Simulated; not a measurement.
InH2(NMe2) (C2H8InN), relaxed as a singlet with RKS PBE0-D4/def2-SVP, starting from the GFN2-xTB geometry. Force threshold 0.02 eV/Å.

In the def2 sets In takes a core potential; there is no spin–orbit coupling. Another isomer (singlet) lies 1.06 eV lower at PBE0-D4/def2-TZVP; other spin states weren't run for this one.

Start:

```xyz
12

C    -1.2989   -0.6240    0.1248
C     0.4850    0.5769    1.2308
In    0.9972    0.1036   -1.7142
N     0.0673   -0.1691    0.0702
H     2.5701    0.7969   -1.6687
H     0.3420   -0.7325   -3.0683
H    -1.4228   -1.3746    0.9155
H    -1.5558   -1.0889   -0.8343
H    -2.0067    0.1961    0.3214
H     1.4930    0.9708    1.0540
H    -0.1903    1.4184    1.4545
H     0.5200   -0.0736    2.1143
```

Task: Estimate the energy that the relaxation releases and the steps that it takes.

Result: 2.4 kcal/mol, in 6 steps; 22 s on 2 threads of Arm Neoverse V2 on a shared host. No frequencies were taken in this run, so the end may be a saddle point.

Task: Does the start keep its bonding and symmetry?

Result: By distances, no bond broke or formed. The bond that changes most is C1–H7, from 1.10 to 1.11 Å (atoms count from 1). Point group Cs at the start, C2v at the end, both within 0.05 Å.

Task: Predict the relaxed structure.

Result: 
```
atom   x (Å)   y (Å)   z (Å)
  C1  -1.293  -0.596   0.108
  C2   0.472   0.599   1.207
 In3   1.087  -0.005  -1.742
  N4   0.009  -0.001  -0.013
  H5   2.614   0.776  -1.615
  H6   0.301  -0.789  -3.054
  H7  -1.318  -1.394   0.879
  H8  -1.615  -1.048  -0.843
  H9  -2.066   0.146   0.400
 H10   1.473   1.042   1.079
 H11  -0.204   1.406   1.559
 H12   0.540  -0.137   2.036
```
Bond lengths: 2 × C–N 1.44 Å; 1 × In–N 2.04 Å; 6 × C–H 1.10 to 1.11 Å; 2 × H–In 1.72 Å.
